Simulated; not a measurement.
Reactions of `C[SiH2]C1=C(F)C1`.

Gas-phase electronic energies from the program, PBE0-D4/def2-TZVP geometries. CBS: MP2 limit from def2 TZ/QZ plus the TZ coupled-cluster correction, frozen cores. This one scheme is used for every species. DFT in def2-TZVPP. Elements past krypton have def2 core potentials. For Sn outer-core shells are correlated without core-valence functions, which leaves a few kJ/mol of doubt a bond. Each species was taken in one conformer, which may not be the lowest.

```
                                                               reaction  ωB97X-V (kcal/mol)  CCSD/CBS(def2) (kcal/mol)  CCSD(T)/CBS(def2) (kcal/mol)
              `C[SiH2]C1=C(F)C1` + `CNCF` → `C[SiH2]NCF` + `CC1=C(F)C1`               -14.7                      -15.2                         -14.8
`C[SiH2]C1=C(F)C1` + `C[NH][SnH3]` → `C[SiH2][NH][SnH3]` + `CC1=C(F)C1`               -22.3                      -23.2                         -22.8
                  `C[SiH2]C1=C(F)C1` + `BC` → `B[SiH2]C` + `CC1=C(F)C1`                19.4                       20.1                          20.4
                                  `C[SiH2]C1=C(F)C1` → `C=C=C[SiH](C)F`               -70.9                      -76.7                         -76.0
                                `C[SiH2]C1=C(F)C1` → `CC1(F)C=C1[SiH3]`                -3.6                       -3.6                          -3.3
`C[SiH2]C1=C(F)C1` + `NC[S][AlH2]` → `C[SiH2]C[S][AlH2]` + `NC1=C(F)C1`                 8.4                       10.0                           9.6
                    `C[SiH2]C1=C(F)C1` + NH₃ → `NC1=C(F)C1` + `C[SiH3]`                17.8                       20.6                          21.0
```

Largest T1 diagnostic: 0.012, for `C[NH][SnH3]`.

Wall-clock times of runs on species here (4 to 14 atoms): PBE0-D4/def2-TZVPP single point (15 runs), 0.46 to 6 s each; wB97X-V/def2-TZVPP single point (15 runs), 1.9 to 14 s each; PBE0-D4/def2-TZVP relaxation (15 runs), 2.4 to 95 s each; PBE0-D4/def2-TZVP vibrational analysis (10 runs), 7.5 s to 4 min each; CCSD(T)/def2-TZVPP single point (15 runs), 1.6 s to 18 min each. They ran on 2 to 4 threads of various AMD EPYC, Arm Neoverse and Intel Xeon processors (where recorded). Some hosts were shared with other jobs. The program was a development build.
